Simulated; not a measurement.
Values are calculated unless marked as measured or tabulated.
Ne3+, configuration [He] 2s2 2p3 (the NIST ground configuration). Level of theory: scalar-relativistic Kohn-Sham, BLYP, spin-polarised, spherical densities, finite nucleus; open shells are filled with parallel spins first; Fermi nuclear charge, rms radius 3.0055 fm (a radial shooting solver on a logarithmic mesh with Libxc functionals).

Normalised radial functions P(r) = r R(r), r in bohr:

```
   r/bohr * 1s down, o 2s up, + 2s down (the largest magnitude, 2.27, reaches the edge; | marks zero, & curves that meet)
  0.01374                             | &      *
  0.01525                             | +o      *
  0.01679                             |  &      *
  0.01863                             |  &       *
   0.0205                             |  &        *
  0.02275                             |  +o        *
  0.02525                             |   &         *
  0.02779                             |   &          *
  0.03083                             |   &           *
  0.03394                             |    &            *
  0.03766                             |    &             *
  0.04179                             |    &              *
    0.046                             |    +o              *
  0.05104                             |     &               *
  0.05618                             |     &                *
  0.06234                             |     &                 *
  0.06917                             |     &                  *
  0.07614                             |     &                   *
  0.08449                             |     &                    *
    0.093                             |     &                    *
   0.1032                             |     &                    *
   0.1145                             |     &                    *
    0.126                             |    &                    *
   0.1399                             |    &                    *
   0.1552                             |   &                    *
   0.1708                             |  &                   *
   0.1895                             | &                   *
   0.2086                             +o                  *
   0.2315                            &|                 *
   0.2569                          &  |              *
   0.2828                         &   |            *
   0.3138                       &     |          *
   0.3454                     o+      |        *
   0.3832                    &        |      *
   0.4252                  &          |    *
   0.4681                 &           |   *
   0.5194                &            |  *
   0.5717               o+            | *
   0.6344               &             |*
   0.7039               &             |*
   0.7748                &            *
   0.8597                 &           *
   0.9464                  &          *
     1.05                   &         *
    1.165                     &       *
    1.283                      &      *
    1.423                       +o    *
    1.567                         &   *
    1.738                          &  *
    1.929                           & *
    2.123                            &*
    2.356                            &*
    2.593                            +&
    2.877                             &
```

1s down: eigenvalue -912.49 eV, 0 radial nodes, <r> = 0.157 bohr, 90 % of the charge inside 0.282 bohr. 2s up: eigenvalue -106.03 eV, 1 radial node at r = 0.217 bohr, <r> = 0.789 bohr, 90 % of the charge inside 1.23 bohr. 2s down: eigenvalue -98.154 eV, 1 radial node at r = 0.216 bohr, <r> = 0.810 bohr, 90 % of the charge inside 1.27 bohr.

Time and hardware: the run behind this needed 0.15 s of wall time on one thread (processor not recorded).
